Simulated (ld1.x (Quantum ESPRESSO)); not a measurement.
**Plane-wave convergence, TM potential for francium**

Fr (Z = 87), norm-conserving Troullier–Martins (Kleinman–Bylander form), made with ld1.x (Quantum ESPRESSO) 7.5 (LDA (PZ), fully relativistic). Core [Rn], reference 6d0 7s0 7p1. Waves: 7s (bound, empty): rc 3.55 bohr; 7p (bound): rc 4.15 bohr; 6d (bound, empty): rc 3.70 bohr. Local part: the d channel. Core correction: a·sin(br)/r model core inside 2.25 bohr.

Open shells are filled in proportion to 2j + 1 (rel_dist='average').

The pseudo-atom Hamiltonian at the reference potential is diagonalised in spherical Bessel functions j_l(qr) that vanish at 20 bohr, with q² up to the cutoff. All-electron valence levels (Ry): 7s -0.2271, 7p1/2 -0.1089, 7p3/2 -0.0902, 6d3/2 -0.0871, 6d5/2 -0.0782.

How do the lowest levels (Ry) of each channel move with the cutoff, and are there ghosts?

```
cutoff (Ry)     s #1     s #2  p1/2 #1  p3/2 #1  d3/2 #1  d5/2 #1    f #1  Σ f·Δε (mRy)
          8  -0.2472  -0.2263  -0.1086  -0.0878  -0.0814  -0.0814  0.0416           1.3
         10  -0.2490  -0.2267  -0.1086  -0.0885  -0.0814  -0.0814  0.0416           0.9
         12  -0.2506  -0.2270  -0.1087  -0.0891  -0.0814  -0.0814  0.0416           0.5
         15  -0.2509  -0.2270  -0.1087  -0.0897  -0.0814  -0.0814  0.0416           0.1
        400  -0.2513  -0.2271  -0.1087  -0.0898  -0.0814  -0.0814  0.0416           0.0
```

Result: ghost state, extra bound levels that the all-electron valence spectrum of the same l lacks: s at -3.4 eV (a true bound ghost makes a file unfit for plane-wave use); 10 mRy is reached at 6 Ry and 1 mRy at 10 Ry.

3 of 4 tests not solved or not reliable.

Time and hardware: the run behind this took 2.9 s (wall time) on one thread (processor not recorded).
